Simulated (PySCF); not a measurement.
Isomers of C8H14N2, mass 138.116 u with the commonest isotopes. Method: PBE0/pcSseg-1 in PySCF (dipole) on a GFN2-xTB geometry, gas phase. One conformer each, none proved a minimum here; rigid rotors.

**Question.** Order these by out-of-plane moment Σ m c² = (Ia + Ib − Ic)/2, smallest first.
A. `[CH3:1][CH2:2][CH2:3][CH2:4][n:5]1[cH:6][cH:7][c:8]([CH3:9])[n:10]1` with C1–C2–C3–C4 180°, C2–C3–C4–N5 179°, C3–C4–N5–C6 82°
B. `CC1=CN(C(C)(C)C)N=C1`
C. `[CH3:1][C@H:2]1[CH:3]=[N:4][N:5]([CH:6]2[CH2:7][CH2:8][CH2:9]2)[CH2:10]1` with N4–N5–C6–C7 -41°, C1–C2–C3–N4 126°, C3–N4–N5–C6 -153°, N5–C6–C7–C8 -129°, C6–C7–C8–C9 11°
D. `[CH3:1][NH:2][C@@H:3]1[C@H:4]2[C@H:5]3[CH2:6][C@@H:7]1[C@@:8]23[CH2:9][NH2:10]` with C1–N2–C3–C4 171°, C7–C8–C9–N10 173°, C8–C9–N10–H 180° and 60°
E. `[CH2:1]=[CH:2]/[C:3]([CH2:4][CH3:5])=[N:6]\[N:7]=[CH:8]\[CH2:9][CH3:10]` with C1–C2–C3–C4 1°, C2–C3–C4–C5 80°, C3–N6–N7–C8 -100°, N7–C8–C9–C10 118°
F. `[CH2:1]=[CH:2][C@@H:3]1[CH2:4][NH:5][N:6]=[C:7]1[CH:8]([CH3:9])[CH3:10]` with C1–C2–C3–C4 -138°, N6–C7–C8–C9 -77°, C2–C3–C4–N5 -131°, C3–C4–N5–N6 15°, C4–N5–N6–C7 -12°, C2–C3–C7–N6 127°
G. `[CH3:1][CH2:2][C:3]1=[N:4][N:5]([CH:6]2[CH2:7][CH2:8]2)[CH2:9][CH2:10]1` with C1–C2–C3–N4 112°, N4–N5–C6–C7 -133°, C3–N4–N5–C6 -151°, N5–C6–C7–C8 108°, N4–N5–C9–C10 14°, N5–C9–C10–C3 -12°
H. `[CH:1]#[C:2][CH2:3][N:4]([CH3:5])/[N:6]=[C:7](\[CH3:8])[CH2:9][CH3:10]` with C2–C3–N4–C5 -77°, C3–N4–N6–C7 17°, N6–C7–C9–C10 107°

**Answer.** C (28.35 u·Å²), G (32.08 u·Å²), E (35.55 u·Å²), A (44.96 u·Å²), F (54.42 u·Å²), B (57.27 u·Å²), D (61.65 u·Å²), H (86.41 u·Å²).

**Question.** Order these by rotational constant B, smallest first.
A. `Cc1cnn(C(C)(C)C)c1`
B. `[CH2:1]=[CH:2][C@@H:3]1[CH2:4][NH:5][N:6]=[C:7]1[CH:8]([CH3:9])[CH3:10]` with C1–C2–C3–C4 -138°, N6–C7–C8–C9 -77°, C2–C3–C4–N5 -131°, C3–C4–N5–N6 15°, C4–N5–N6–C7 -12°, C2–C3–C7–N6 127°
C. `[CH3:1][NH:2][C@@H:3]1[C@H:4]2[C@H:5]3[CH2:6][C@@H:7]1[C@@:8]23[CH2:9][NH2:10]` with C1–N2–C3–C4 171°, C7–C8–C9–N10 173°, C8–C9–N10–H 180° and 60°
D. `[CH:1]#[C:2][CH2:3][N:4]([CH3:5])/[N:6]=[C:7](\[CH3:8])[CH2:9][CH3:10]` with C2–C3–N4–C5 -77°, C3–N4–N6–C7 17°, N6–C7–C9–C10 107°
E. `[CH2:1]=[CH:2]/[C:3]([CH2:4][CH3:5])=[N:6]\[N:7]=[CH:8]\[CH2:9][CH3:10]` with C1–C2–C3–C4 1°, C2–C3–C4–C5 80°, C3–N6–N7–C8 -100°, N7–C8–C9–C10 118°
F. `[CH3:1][C@H:2]1[CH:3]=[N:4][N:5]([CH:6]2[CH2:7][CH2:8][CH2:9]2)[CH2:10]1` with N4–N5–C6–C7 -41°, C1–C2–C3–N4 126°, C3–N4–N5–C6 -153°, N5–C6–C7–C8 -129°, C6–C7–C8–C9 11°
G. `[CH3:1][CH2:2][C:3]1=[N:4][N:5]([CH:6]2[CH2:7][CH2:8]2)[CH2:9][CH2:10]1` with C1–C2–C3–N4 112°, N4–N5–C6–C7 -133°, C3–N4–N5–C6 -151°, N5–C6–C7–C8 108°, N4–N5–C9–C10 14°, N5–C9–C10–C3 -12°

**Answer.** E (550.4 MHz), G (727.0 MHz), F (749.8 MHz), D (861.2 MHz), A (884.4 MHz), C (1033 MHz), B (1243 MHz).

**Question.** Order these by dipole moment, largest first.
A. `[CH3:1][CH2:2][C:3]1=[N:4][N:5]([CH:6]2[CH2:7][CH2:8]2)[CH2:9][CH2:10]1` with C1–C2–C3–N4 112°, N4–N5–C6–C7 -133°, C3–N4–N5–C6 -151°, N5–C6–C7–C8 108°, N4–N5–C9–C10 14°, N5–C9–C10–C3 -12°
B. `[CH3:1][NH:2][C@@H:3]1[C@H:4]2[C@H:5]3[CH2:6][C@@H:7]1[C@@:8]23[CH2:9][NH2:10]` with C1–N2–C3–C4 171°, C7–C8–C9–N10 173°, C8–C9–N10–H 180° and 60°
C. `[CH2:1]=[CH:2][C@@H:3]1[CH2:4][NH:5][N:6]=[C:7]1[CH:8]([CH3:9])[CH3:10]` with C1–C2–C3–C4 -138°, N6–C7–C8–C9 -77°, C2–C3–C4–N5 -131°, C3–C4–N5–N6 15°, C4–N5–N6–C7 -12°, C2–C3–C7–N6 127°
D. `[CH:1]#[C:2][CH2:3][N:4]([CH3:5])/[N:6]=[C:7](\[CH3:8])[CH2:9][CH3:10]` with C2–C3–N4–C5 -77°, C3–N4–N6–C7 17°, N6–C7–C9–C10 107°
E. `[CH2:1]=[CH:2]/[C:3]([CH2:4][CH3:5])=[N:6]\[N:7]=[CH:8]\[CH2:9][CH3:10]` with C1–C2–C3–C4 1°, C2–C3–C4–C5 80°, C3–N6–N7–C8 -100°, N7–C8–C9–C10 118°
F. `Cc1cnn(C(C)(C)C)c1`

**Answer.** B (2.38 D), F (2.14 D), C (2.01 D), A (1.87 D), E (1.63 D), D (1.31 D).

| SMILES | point group | Ia (u·Å²) | Ib (u·Å²) | Ic (u·Å²) | κ | μa (D) | μb (D) | μc (D) |
| --- | --- | --- | --- | --- | --- | --- | --- | --- |
| C=C[C@@H]1CNN=C1C(C)C | C1 | 326.84 | 406.62 | 624.61 | 0.18 | 1.64 | 1.11 | 0.33 |
| CN[C@@H]1[C@H]2[C@H]3C[C@@H]1[C@@]23CN | C1 | 238.94 | 489.42 | 605.06 | -0.69 | 1.36 | 0.19 | 1.94 |
| C[C@H]1C=NN(C2CCC2)C1 | C1 | 134.05 | 674.02 | 751.37 | -0.95 | 1.00 | 1.69 | 0.21 |
| C=C/C(CC)=N\N=C\CC | C1 | 185.38 | 918.28 | 1032.56 | -0.95 | 0.09 | 0.82 | 1.41 |
| CCCCn1ccc(C)n1 | C1 | 137.30 | 921.81 | 969.20 | -0.98 | 1.42 | 1.45 | 0.26 |
| Cc1cnn(C(C)(C)C)c1 | near Cs | 181.93 | 571.41 | 638.81 | -0.91 | 0.71 | 2.02 | 0.00 |
| C#CCN(C)/N=C(\C)CC | C1 | 275.20 | 586.81 | 689.19 | -0.77 | 0.85 | 0.87 | 0.49 |
| CCC1=NN(C2CC2)CC1 | C1 | 158.87 | 695.15 | 789.87 | -0.93 | 0.53 | 1.78 | 0.20 |

Timing: 8 timed runs behind this (PBE0/pcSseg-1 NMR shielding; inputs of 24 atoms) needed 40 s to 3 min of wall time each (median 63 s), on one thread of various Arm Neoverse and Intel Xeon processors (where recorded). Some hosts were shared with other jobs, which can slow a run.
